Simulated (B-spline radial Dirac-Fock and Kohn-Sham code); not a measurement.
Photoemission from Pa⁴⁺ at 2990 eV, detector at θ = 54.7°, φ = 180°

System: the Pa⁴⁺ ion, configuration [Rn] 5f1. These are calculated numbers from a radial B-spline solver; the model is Dirac-Hartree-Slater photoionisation with a Latter tail; cross sections with all multipoles, angular parameters from the dipole term and its interference with E2. Thresholds are orbital energies of the model. For linearly polarised light dσ/dΩ = σ/(4π) [1 + β P₂(cos θ) + (δ + γ cos²θ) sin θ cos φ], with θ from the polarisation vector and φ the angle between the beam and the projection of the electron momentum on the plane normal to the polarisation. The dipole factor is 1 + βP₂ and the non-dipole term is the rest of the bracket. Open shells are filled statistically over j.

| subshell | threshold (eV) | σ (kb) | β | γ | δ | dipole factor | non-dipole term | dσ/dΩ (kb/sr) |
| --- | --- | --- | --- | --- | --- | --- | --- | --- |
| 4s | 1403.6 | 11.3 | 1.73 | 0.75 | -0.001 | 1.002 | -0.205 | 0.716 |
| 4p1/2 | 1251.7 | 13.6 | 1.54 | 0.45 | 0.001 | 1.001 | -0.123 | 0.951 |
| 4p3/2 | 1031.6 | 37.2 | 1.50 | 0.16 | 0.000 | 1.001 | -0.043 | 2.84 |
| 4d3/2 | 784.8 | 46.4 | 1.26 | -0.06 | 0.020 | 1.001 | -0.001 | 3.69 |
| 4d5/2 | 743.8 | 65.0 | 1.34 | -0.03 | 0.019 | 1.001 | -0.006 | 5.15 |
| 4f5/2 | 418.3 | 32.7 | 1.07 | 0.44 | 0.124 | 1.001 | -0.222 | 2.03 |
| 4f7/2 | 407.6 | 40.8 | 1.06 | 0.47 | 0.124 | 1.001 | -0.230 | 2.50 |
| 5s | 346.0 | 3.37 | 1.77 | 0.49 | -0.002 | 1.002 | -0.133 | 0.233 |
| 5p1/2 | 286.6 | 3.75 | 1.68 | 0.21 | -0.010 | 1.001 | -0.050 | 0.284 |
| 5p3/2 | 234.4 | 9.23 | 1.62 | 0.05 | -0.003 | 1.001 | -0.010 | 0.728 |
| 5d3/2 | 146.1 | 8.69 | 1.38 | -0.01 | 0.023 | 1.001 | -0.017 | 0.681 |
| 5d5/2 | 138.2 | 12.0 | 1.41 | 0.03 | 0.020 | 1.001 | -0.025 | 0.934 |
| 5f5/2 | 45.54 | 0.217 | 1.10 | 0.48 | 0.117 | 1.001 | -0.228 | 0.0133 |
| 5f7/2 | 44.54 | 0.267 | 1.08 | 0.51 | 0.118 | 1.001 | -0.235 | 0.0163 |
| 6s | 87.53 | 0.759 | 1.78 | 0.44 | -0.003 | 1.002 | -0.119 | 0.0533 |
| 6p1/2 | 69.32 | 0.744 | 1.70 | 0.18 | -0.011 | 1.001 | -0.039 | 0.0570 |
| 6p3/2 | 59.42 | 1.74 | 1.64 | 0.03 | -0.003 | 1.001 | -0.005 | 0.138 |
